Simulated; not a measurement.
Redistribution: CBr3Cl + C3H5F → CBr3F + C3H5Cl

Species: CBr3Cl `ClC(Br)(Br)Br`, singlet; C3H5F `C/C=C/F`, singlet; CBr3F (tribromofluoromethane) `FC(Br)(Br)Br`, singlet; C3H5Cl `C/C=C/Cl`, singlet. The partners trade Cl for F; both sit on C, so the bond types are kept.

Shapes, held fixed at every level: PBE0-D4/def2-TZVP. Programs: an electronic-structure code. The zero-point and thermal change to 298 K, harmonic and unscaled (PBE0-D4/def2-TZVP), is 0.0 kJ/mol.

| level | kind | ΔH(298 K) (kJ/mol) | less CCSD(T)/def2-TZVPP |
| --- | --- | --- | --- |
| HF/def2-TZVPP | Hartree–Fock | -35.8 | -8.1 |
| PBE-D4/def2-TZVPP | GGA | -31.9 | -4.2 |
| wB97X-V/def2-TZVPP | range-separated hybrid | -31.5 | -3.8 |
| B2PLYP/def2-TZVPP | double hybrid | -30.3 | -2.6 |
| CCSD/def2-SVP | coupled cluster or CI | -26.8 | +0.9 |
| CCSD/def2-TZVPP | coupled cluster or CI | -28.5 | -0.8 |
| CCSD(T)/def2-TZVPP | coupled cluster or CI | -27.7 | 0.0 |

The highest level, CCSD(T)/def2-TZVPP, gives ΔH(298 K) = -27.7 kJ/mol; the levels span -35.8 to -26.8. The column of differences is taken from that level and isn't an error. No measured value is set beside it here. Relativity is left out for Br unless named. Correlated rows may include outer-core shells of Br, which these sets cover unevenly.

Time and hardware: 24 timed runs behind this (inputs of 5 to 9 atoms) took 1.9 s to 3.2 min of wall time each (median 7.8 s), on 2 to 4 threads of various AMD EPYC, Arm Neoverse and Intel Xeon processors (where recorded), plus one NVIDIA H100 GPU for 3 of the runs. Some hosts and some GPUs were shared, so the times are rough. The program was a development build.
